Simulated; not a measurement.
All-electron atom: Es3+ in [Rn] 5f10 (the NIST ground configuration). All-electron calculation, scalar-relativistic Kohn-Sham, exchange-only LDA, spin-polarised, spherical densities, point nucleus; open shells are filled with parallel spins first (spin-orbit coupling, left out, can overturn this in heavy ions). Program: a radial shooting solver on a logarithmic mesh with Libxc functionals.

Normalised radial functions P(r) = r R(r), r in bohr:

```
   r/bohr * 6p down, o 5f down (the largest magnitude, 1.02, reaches the edge; | marks zero, & curves that meet)
 0.001054                             &
 0.001417                             &
 0.001889                             &
  0.00254                             &
 0.003415                             o*
 0.004555                             o*
 0.006124                             o*
 0.008168                             o *
  0.01098                             o  *
  0.01465                             o  *
  0.01969                             o   *
  0.02627                             o    *
  0.03531                             o   *
   0.0471                             |o*
  0.06332                           * | o
  0.08446                       *     |    o
   0.1136                       *     |       o
   0.1527                             *           o
   0.2036                             |      *      o
   0.2738                             |       *  o
   0.3651                           * |o
   0.4909                o*           |
   0.6547     o              *        |
   0.8803  o                          |       *
    1.174      o                      |                     *
    1.579              o              |                       *
    2.105                    o        |               *
    2.831                         o   |      *
    3.775                            o| *
    5.076                             &
```

6p down: eigenvalue -50.046 eV, 4 radial nodes at r = 0.0539, 0.153, 0.348, 0.772 bohr, <r> = 1.59 bohr, 90 % of the charge inside 2.29 bohr. 5f down: eigenvalue -30.985 eV, 1 radial node at r = 0.377 bohr, <r> = 1.11 bohr, 90 % of the charge inside 1.77 bohr.

Cost: the calculation behind this took 0.48 s of wall time on one thread (processor not recorded).
